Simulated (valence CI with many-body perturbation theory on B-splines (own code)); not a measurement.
# Energy levels of No53+

Level of theory: configuration interaction combined with many-body perturbation theory (CI+MBPT): three valence electrons over a frozen Dirac-Fock core [Kr] 4d10, a basis of 7 s, 7 p, 7 d, 7 f, 4 g, 2 h functions for each j, with the one-electron correlation potential Σ1 (screened to all orders), the two-electron term Σ2, the three-electron term Σ3, Breit, model QED; selected single and double excitations, second order for the rest, scaled by the run's own slope (own B-spline code, finite nucleus).

The last digits are not significant, and no measured levels were compared; by estimate large intervals hold to a few tenths of a per cent, small ones and those within an open d or f shell to about a per cent. The list stops below the first excitations out of the core.

Levels 1 to 41 of 41, with energies above the lowest level, (4f5/2^3) J=9/2. "Leading %" is the weight of the configuration and term that name the level; weights of strongly mixed levels are sums over their largest components and can fall short. In the jj column 3d3/2^4 stands for four electrons in 3d with j = 3/2. Lifetimes count E1, E2, E3, M1 and M2 decay at the calculated energies, and are blank where another channel may lead or the interval is too uncertain; long ones can be off by a factor of two.

| No. | Configuration | Term | J | E (eV) | Leading % | Leading jj | g | Lifetime |
| --- | --- | --- | --- | --- | --- | --- | --- | --- |
| 1 | 4f3 | 4I° | 9/2 | 0.00 | 58 | 4f5/2^3 (98 %) | 0.814 |  |
| 2 | 4f3 | 2D° | 3/2 | 8.64 | 44 | 4f5/2^3 (98 %) | 0.803 |  |
| 3 | 4f3 | 4G° | 5/2 | 14.25 | 41 | 4f5/2^3 (97 %) | 0.805 | 20.1 ms |
| 4 | 4f3 | 4I° | 11/2 | 24.45 | 86 | 4f5/2^2 4f7/2 (99 %) | 0.975 | 4.49 μs |
| 5 | 4f3 | 2G° | 9/2 | 28.91 | 35 | 4f5/2^2 4f7/2 (98 %) | 0.989 | 7.35 μs |
| 6 | 4f3 | 2K° | 13/2 | 32.03 | 57 | 4f5/2^2 4f7/2 (95 %) | 0.997 | 318 μs |
| 7 | 4f3 | 4F° | 5/2 | 32.24 | 64 | 4f5/2^2 4f7/2 (99 %) | 0.995 | 8.23 μs |
| 8 | 4f3 | 4S° | 3/2 | 32.56 | 36 | 4f5/2^2 4f7/2 (99 %) | 1.256 | 8.80 μs |
| 9 | 4f3 | 2G° | 7/2 | 32.67 | 54 | 4f5/2^2 4f7/2 (99 %) | 0.985 | 28.0 μs |
| 10 | 4f3 | 2L° | 15/2 | 36.05 | 48 | 4f5/2^2 4f7/2 (96 %) | 1.013 | 3.77 ms |
| 11 | 4f3 | 4G° | 7/2 | 36.64 | 58 | 4f5/2^2 4f7/2 (97 %) | 1.061 | 6.78 μs |
| 12 | 4f3 | 4D° | 1/2 | 39.16 | 64 | 4f5/2^2 4f7/2 (99 %) | 0.226 | 9.53 μs |
| 13 | 4f3 | 4D° | 5/2 | 39.16 | 38 | 4f5/2^2 4f7/2 (98 %) | 1.083 | 7.01 μs |
| 14 | 4f3 | 4D° | 3/2 | 39.29 | 43 | 4f5/2^2 4f7/2 (97 %) | 1.039 | 19.5 μs |
| 15 | 4f3 | 2I° | 11/2 | 39.53 | 44 | 4f5/2^2 4f7/2 (98 %) | 1.033 | 120 μs |
| 16 | 4f3 | 2H° | 9/2 | 42.70 | 38 | 4f5/2^2 4f7/2 (91 %) | 1.060 | 161 μs |
| 17 | 4f3 | 4I° | 13/2 | 52.44 | 68 | 4f5/2 4f7/2^2 (96 %) | 1.048 | 2.81 μs |
| 18 | 4f3 | 4D° | 7/2 | 55.46 | 42 | 4f5/2^2 4f7/2 (76 %) | 1.215 | 16.8 μs |
| 19 | 4f3 | 2H° | 9/2 | 56.93 | 41 | 4f5/2 4f7/2^2 (98 %) | 1.068 | 3.34 μs |
| 20 | 4f3 | 4I° | 15/2 | 58.03 | 49 | 4f5/2 4f7/2^2 (91 %) | 1.073 |  |
| 21 | 4f3 | 2H° | 11/2 | 58.29 | 66 | 4f5/2 4f7/2^2 (96 %) | 1.092 | 5.86 μs |
| 22 | 4f3 | 4F° | 7/2 | 58.63 | 42 | 4f5/2 4f7/2^2 (92 %) | 1.074 | 4.06 μs |
| 23 | 4f3 | 4S° | 3/2 | 59.73 | 40 | 4f5/2 4f7/2^2 (98 %) | 1.284 |  |
| 24 | 4f3 | 2D° | 5/2 | 62.34 | 68 | 4f5/2 4f7/2^2 (98 %) | 1.167 | 5.72 μs |
| 25 | 4f3 | 4G° | 9/2 | 62.62 | 47 | 4f5/2 4f7/2^2 (96 %) | 1.099 |  |
| 26 | 4f3 | 2P° | 1/2 | 64.57 | 64 | 4f5/2 4f7/2^2 (99 %) | 0.419 | 5.90 μs |
| 27 | 4f3 | 2I° | 11/2 | 64.66 | 38 | 4f5/2 4f7/2^2 (98 %) | 1.082 | 6.90 μs |
| 28 | 4f3 | 2I° | 13/2 | 65.36 | 85 | 4f5/2 4f7/2^2 (99 %) | 1.048 | 10.1 μs |
| 29 | 4f3 | 2L° | 17/2 | 66.38 | 100 | 4f5/2 4f7/2^2 (100 %) | 1.050 | 11.1 μs |
| 30 | 4f3 | 2D° | 3/2 | 67.08 | 46 | 4f5/2 4f7/2^2 (98 %) | 0.999 | 3.18 μs |
| 31 | 4f3 | 2F° | 5/2 | 68.65 | 48 | 4f5/2 4f7/2^2 (99 %) | 0.973 | 2.58 μs |
| 32 | 4f3 | 2F° | 7/2 | 71.30 | 35 | 4f5/2 4f7/2^2 (83 %) | 1.162 | 5.26 μs |
| 33 | 4f3 | 2G° | 9/2 | 73.90 | 74 | 4f5/2 4f7/2^2 (92 %) | 1.068 |  |
| 34 | 4f3 | 2F° | 7/2 | 76.82 | 49 | 4f5/2 4f7/2^2 (93 %) | 1.050 | 7.62 μs |
| 35 | 4f3 | 2K° | 15/2 | 82.46 | 49 | 4f7/2^3 (95 %) | 1.097 | 2.77 μs |
| 36 | 4f3 | 2F° | 5/2 | 86.15 | 52 | 4f5/2 4f7/2^2 (76 %) | 1.008 |  |
| 37 | 4f3 | 2G° | 9/2 | 86.40 | 50 | 4f7/2^3 (95 %) | 1.115 | 2.69 μs |
| 38 | 4f3 | 2H° | 11/2 | 89.40 | 51 | 4f7/2^3 (97 %) | 1.119 | 2.64 μs |
| 39 | 4f3 | 2D° | 3/2 | 89.84 | 44 | 4f7/2^3 (99 %) | 1.103 | 2.56 μs |
| 40 | 4f3 | 2F° | 5/2 | 100.70 | 61 | 4f7/2^3 (76 %) | 0.996 | 2.67 μs |
| 41 | 4f3 | 2F° | 7/2 | 104.54 | 63 | 4f7/2^3 (92 %) | 1.110 | 1.89 μs |

The ionisation energy to 4f2 3H_4 of the next ion comes out as 3025.2 eV (NIST: 2950 ± 150 eV (theoretical)). All 41 levels together are meant to be complete up to 287.18 eV.

The run behind this took 41 s of wall time on one thread of Intel Xeon at 2.3 GHz. The host was shared with other jobs, which can slow a run.
